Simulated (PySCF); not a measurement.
Intended: C4H13AlOSi, singlet, geometry from GFN2-xTB (such geometries of metal compounds can be far from the true shape), CASSCF(6,4)/STO-3G in PySCF.

Input for PySCF:
```python
from pyscf import gto, scf, mcscf
import numpy

mol = gto.Mole()
mol.atom = '''
    Si    1.01924676   -0.08982425    0.09428019
    C     1.69452620    0.13262930    1.88518014
    C     1.90109348    1.19932480   -1.01447321
    O     1.62190351   -1.51056092   -0.50870597
    Al   -1.42517149    0.05936047   -0.10771905
    C    -2.16056569    1.60747746   -1.12717388
    C    -2.54026863   -1.39637916    0.68877852
    H     1.44513965    1.11693404    2.26923353
    H     1.25527807   -0.59748651    2.56074421
    H     2.77420379    0.02033148    1.93512440
    H     1.60318772    1.07059196   -2.05049414
    H     1.62964870    2.20708741   -0.71407339
    H     2.98208684    1.11393155   -0.96799536
    H     1.53017800   -2.31933393   -0.01464465
    H    -2.82342513    2.23574438   -0.51949211
    H    -2.75831044    1.29647355   -1.99304846
    H    -1.37488519    2.26829954   -1.51442486
    H    -3.09949443   -1.95958491   -0.06933516
    H    -3.29500357   -1.00588538    1.38298274
    H    -1.95476932   -2.13507686    1.25162647
'''
mol.basis = 'sto-3g'
mol.verbose = 4
mol.build()

mf = scf.RHF(mol)
mf.kernel()
mc = mcscf.CASSCF(mf, 6, 4)
mc.fix_spin_(ss=0.0)
mc.kernel()
occ = numpy.linalg.eigvalsh(mc.fcisolver.make_rdm1(mc.ci, mc.ncas, mc.nelecas))[::-1]
ss = mc.fcisolver.spin_square(mc.ci, mc.ncas, mc.nelecas)[0]
print('natural occupations', occ.round(4), ' <S^2>', round(ss, 4))
```

Output, abridged:

```
PySCF version 2.14.0

[INPUT] verbose = 4
[INPUT] num. atoms = 20
[INPUT] num. electrons = 72
[INPUT] charge = 0
[INPUT] spin (= nelec alpha-beta = 2S) = 0
[INPUT] symmetry False subgroup None
[INPUT] Mole.unit = angstrom
[INPUT] Symbol           X                Y                Z      unit          X                Y                Z       unit  Magmom
[...]
nuclear repulsion = 431.431069159902
number of shells = 38
number of NR pGTOs = 168
number of NR cGTOs = 56
basis = sto-3g
ecp = {}

******** <class 'pyscf.scf.hf.RHF'> ********
method = RHF
initial guess = minao
damping factor = 0
level_shift factor = 0
DIIS = <class 'pyscf.scf.diis.CDIIS'>
diis_start_cycle = 1
diis_space = 8
diis_damp = 0
SCF conv_tol = 1e-09
SCF conv_tol_grad = None
SCF max_cycles = 50
direct_scf = True
direct_scf_tol = 1e-13
Set gradient conv threshold to 3.16228e-05
Initial guess from minao.
init E= -755.729472070711
[...]
cycle= 1 E= -755.637396250727  delta_E= 0.0921  |g|= 0.51  |ddm|= 4.93
[...]
cycle= 2 E= -755.737902388676  delta_E= -0.101  |g|= 0.119  |ddm|= 0.956
[...]
cycle= 3 E= -755.743908832899  delta_E= -0.00601  |g|= 0.0285  |ddm|= 0.22
[...]
cycle= 4 E= -755.744397265378  delta_E= -0.000488  |g|= 0.00366  |ddm|= 0.0783
[...]
cycle= 5 E= -755.744405570249  delta_E= -8.3e-06  |g|= 0.000854  |ddm|= 0.00979
[...]
cycle= 6 E= -755.744406063389  delta_E= -4.93e-07  |g|= 0.000223  |ddm|= 0.00227
[...]
cycle= 7 E= -755.744406102071  delta_E= -3.87e-08  |g|= 5.17e-05  |ddm|= 0.000679
[...]
cycle= 8 E= -755.744406104391  delta_E= -2.32e-09  |g|= 1.03e-05  |ddm|= 0.000183
[...]
cycle= 9 E= -755.744406104467  delta_E= -7.64e-11  |g|= 2.36e-06  |ddm|= 3e-05
[...]
Extra cycle  E= -755.744406104469  delta_E= -2.05e-12  |g|= 9.68e-07  |ddm|= 5.16e-06
converged SCF energy = -755.744406104469

******** <class 'pyscf.mcscf.mc1step.CASSCF'> ********
CAS (2e+2e, 6o), ncore = 34, nvir = 16
max_cycle_macro = 50
max_cycle_micro = 4
conv_tol = 1e-07
conv_tol_grad = None
orbital rotation max_stepsize = 0.02
orbital rotation threshold for CI restart = 0.01
augmented hessian ah_max_cycle = 30
augmented hessian ah_conv_tol = 1e-12
augmented hessian ah_linear dependence = 1e-14
augmented hessian ah_level shift = 1e-08
augmented hessian ah_start_tol = 2.5
augmented hessian ah_start_cycle = 3
augmented hessian ah_grad_trust_region = 3
kf_trust_region = 3
kf_interval = 4
ci_response_space = 4
ci_grad_trust_region = 3
with_dep4 0
natorb = False
canonicalization = True
sorting_mo_energy = False
[...]
CASCI E = -755.749882932592  S^2 = 0.0000000
[...]
               |grad[o]|=0.00214  |grad[c]|=0.00453  |ddm|=0.00283  |maxRot[o]|=0.0104
macro iter  19 ( 21 JK    4 micro), CASSCF E = -755.771189457271  dE = -2.00148384e-04  S^2 = 0.0000000
               |grad[o]|=0.00259  |grad[c]|=0.00121  |ddm|=0.000678  |maxRot[o]|=0.0282
macro iter  20 ( 20 JK    4 micro), CASSCF E = -755.771172384054  dE =  1.70732177e-05  S^2 = 0.0000000
               |grad[o]|=0.00168  |grad[c]|=0.00289  |ddm|=0.00139  |maxRot[o]|=0.00873
macro iter  21 ( 13 JK    3 micro), CASSCF E = -755.771263776480  dE = -9.13924259e-05  S^2 = 0.0000000
               |grad[o]|=0.00182  |grad[c]|=0.000322  |ddm|=0.000783  |maxRot[o]|=0.022
macro iter  22 ( 20 JK    4 micro), CASSCF E = -755.771252564606  dE =  1.12118732e-05  S^2 = 0.0000000
               |grad[o]|=0.00125  |grad[c]|=0.00249  |ddm|=0.00152  |maxRot[o]|=0.00625
macro iter  23 ( 22 JK    4 micro), CASSCF E = -755.771318445519  dE = -6.58809126e-05  S^2 = 0.0000000
               |grad[o]|=0.00136  |grad[c]|=0.000753  |ddm|=0.000283  |maxRot[o]|=0.0195
macro iter  24 ( 14 JK    4 micro), CASSCF E = -755.771323144894  dE = -4.69937527e-06  S^2 = 0.0000000
               |grad[o]|=0.000732  |grad[c]|=0.00111  |ddm|=0.000565  |maxRot[o]|=0.0114
macro iter  25 (  9 JK    4 micro), CASSCF E = -755.771328615926  dE = -5.47103195e-06  S^2 = 0.0000000
               |grad[o]|=0.000698  |grad[c]|=0.000679  |ddm|=0.000421  |maxRot[o]|=0.0039
macro iter  26 (  3 JK    1 micro), CASSCF E = -755.771347014220  dE = -1.83982934e-05  S^2 = 0.0000000
               |grad[o]|=0.000616  |grad[c]|=0.00124  |ddm|=0.000443  |maxRot[o]|=0.0148
macro iter  27 (  5 JK    1 micro), CASSCF E = -755.771347352954  dE = -3.38733912e-07  S^2 = 0.0000000
               |grad[o]|=7.88e-05  |grad[c]|=0.000311  |ddm|=5.97e-05  |maxRot[o]|=0.00662
macro iter  28 (  4 JK    1 micro), CASSCF E = -755.771347413887  dE = -6.09336439e-08  S^2 = 0.0000000
               |grad[o]|=3.06e-05  |grad[c]|=0.000146  |ddm|=2.64e-05  |maxRot[o]|=0.0024
1-step CASSCF converged in  28 macro (413 JK  90 micro) steps
CASSCF canonicalization
Density matrix diagonal elements [1.97924113 1.97220972 0.00604777 0.02171412 0.00364564 0.01714162]
CASSCF energy = -755.771347413887
CASCI E = -755.771347413887  E(CI) = -3.61405200022784  S^2 = 0.0000000
natural occupations [1.9800e+00 1.9716e+00 2.6100e-02 1.8500e-02 2.3000e-03 1.4000e-03]  <S^2> 0.0
```

Why isn't this the intended calculation, and what should change?

The numbers of orbitals and electrons are swapped; PySCF takes orbitals first. The run ends without an error, but with the wrong result: -755.77135 Eh against -755.75559 Eh for the correct input (-9.89 kcal/mol). Mend: CASSCF(mf, 4, 6).
```diff
 mf.kernel()
-mc = mcscf.CASSCF(mf, 6, 4)
+mc = mcscf.CASSCF(mf, 4, 6)
 mc.fix_spin_(ss=0.0)
```
